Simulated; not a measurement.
All-electron atom: Nb35+ in [He] 2p2 3p2 (not the ground configuration). Method: scalar-relativistic Kohn-Sham, B86b exchange with PBE correlation, spin-polarised, spherical densities, finite nucleus; open shells are filled with parallel spins first (spin-orbit coupling, left out, can overturn this in heavy ions); Fermi nuclear charge, rms radius 4.324 fm; computed with a radial shooting solver on a logarithmic mesh with Libxc functionals.

Local quantities along the radius. ELF = 1/(1 + alpha^2) is the electron localisation function; alpha = (tau - tau_W)/tau_unif compares the Pauli kinetic energy density with that of the uniform gas (summed over spins); r v_xc is r times the local exchange-correlation potential of spin up (hartree bohr); -r V(r) is the screened charge that the Kohn-Sham potential of spin up presents (atomic units). tau is taken from the large components.

| r (bohr) | ELF | alpha | r v_xc | -r V(r) |
|---|---|---|---|---|
| 0.002603 | 1.000 | 0.01202 | -0.1333 | 40.84 |
| 0.00323 | 1.000 | 0.01266 | -0.1515 | 40.79 |
| 0.004009 | 1.000 | 0.01363 | -0.1734 | 40.73 |
| 0.004976 | 1.000 | 0.01504 | -0.1994 | 40.65 |
| 0.006127 | 1.000 | 0.01700 | -0.2286 | 40.55 |
| 0.007604 | 1.000 | 0.01998 | -0.2630 | 40.44 |
| 0.009437 | 0.999 | 0.02446 | -0.3014 | 40.29 |
| 0.01171 | 0.999 | 0.03144 | -0.3429 | 40.12 |
| 0.01454 | 0.998 | 0.04283 | -0.3860 | 39.92 |
| 0.01804 | 0.996 | 0.06247 | -0.4282 | 39.69 |
| 0.02239 | 0.990 | 0.09840 | -0.4665 | 39.43 |
| 0.02757 | 0.974 | 0.1644 | -0.4970 | 39.15 |
| 0.03421 | 0.918 | 0.2989 | -0.5205 | 38.84 |
| 0.04246 | 0.767 | 0.5511 | -0.5374 | 38.52 |
| 0.0527 | 0.547 | 0.9103 | -0.5542 | 38.20 |
| 0.06541 | 0.433 | 1.143 | -0.5872 | 37.90 |
| 0.08118 | 0.464 | 1.075 | -0.6442 | 37.62 |
| 0.1007 | 0.523 | 0.9556 | -0.6883 | 37.34 |
| 0.124 | 0.464 | 1.075 | -0.6798 | 37.03 |
| 0.154 | 0.202 | 1.985 | -0.6296 | 36.70 |
| 0.1911 | 0.059 | 3.993 | -0.5611 | 36.36 |
| 0.2371 | 0.133 | 2.553 | -0.6127 | 36.15 |
| 0.2943 | 0.494 | 1.011 | -0.8130 | 36.11 |
| 0.3653 | 0.659 | 0.7200 | -0.7612 | 35.89 |
| 0.4533 | 0.550 | 0.9043 | -0.5986 | 35.63 |
| 0.5582 | 0.249 | 1.736 | -0.5108 | 35.52 |
| 0.6927 | 0.032 | 5.457 | -0.3857 | 35.39 |
| 0.8597 | 0.001 | 30.03 | -0.2119 | 35.21 |
| 1.067 | 0.000 | 325.6 | -0.09005 | 35.09 |

On this mesh the ELF has minima near r = 0.065, 0.19 bohr, which separate the shells, and maxima near 0.10 (0.52), 0.37 (0.66).

Cost: the calculation behind this took 0.08 s (wall time) on one thread (processor not recorded).
